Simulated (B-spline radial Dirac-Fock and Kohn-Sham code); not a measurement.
Method: multi-electron Dirac-Fock with separately optimised hole states, Breit and Lamb-shift corrections added in first order. Computed with a radial atomic solver. Free atoms and ions in their tabulated ground configurations, energies from the vacuum level.

Question: Order these levels by binding energy, lowest first.
A. Zr⁶⁺ 1s
B. Fm³⁺ 2s
C. Lr⁶⁺ 2p1/2
D. W³⁺ 2s
E. Au²⁺ 2p3/2
F. Cm⁴⁺ 2p3/2

Answer: E (11950.0 eV), D (12146.2 eV), A (18097.7 eV), F (19022.6 eV), B (27621.9 eV), C (29200.1 eV).
